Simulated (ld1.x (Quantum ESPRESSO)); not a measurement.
**Building the ultrasoft potential for promethium (Pm) (BP86, scalar-relativistic).**

ld1.x (Quantum ESPRESSO) 7.5 input, shortened:

```
&input
   title='Pm', zed=61., rel=1, dft='BP', iswitch=3,
   config='[Xe] 4f4 5d1 6s1.75 6p0'
 /
 &inputp
   pseudotype=3, tm=.true., lloc=-1, rcloc=4.10,
   nlcc=.false.,
   which_augfun='PSQ', rmatch_augfun_nc=.true.
 /
6
6S  1  0   1.75   0.00  3.20  4.35  0.0
6S  1  0   0.00   0.15  3.20  4.35  0.0
6P  2  1   0.00   0.00  3.60  4.55  0.0
6P  2  1   0.00   1.85  3.60  4.55  0.0
5D  3  2   1.00   0.00  1.90  2.40  0.0
5D  3  2   0.00   0.50  1.90  2.40  0.0
 &test
   configts(1)='5d1 6s1.75 6p0'
 /
```

All-electron outer shells of the reference configuration (BP86, scalar-relativistic, ld1.x):

```tsv
shell	level (eV)	outermost node (bohr)	outermost maximum (bohr)
5p	-26.86	0.75	1.44
4f	-9.02	–	0.62
6s	-5.27	1.70	3.50
5d	-4.31	0.85	2.04
6p	-2.44	2.02	4.55
```

Question: Is a potential produced?

Answer: No. ld1.x (Quantum ESPRESSO) 7.5 stopped with "run_pseudo: Errors in PS-KS equation": the pseudo-atom solver did not find the valence states with the expected number of nodes, which is the usual sign of a ghost state. Before that it printed "Warning: n=1, l=0 expected 0 nodes, found 1".

The run behind this lasted 0.67 s of wall time on one thread (processor not recorded).
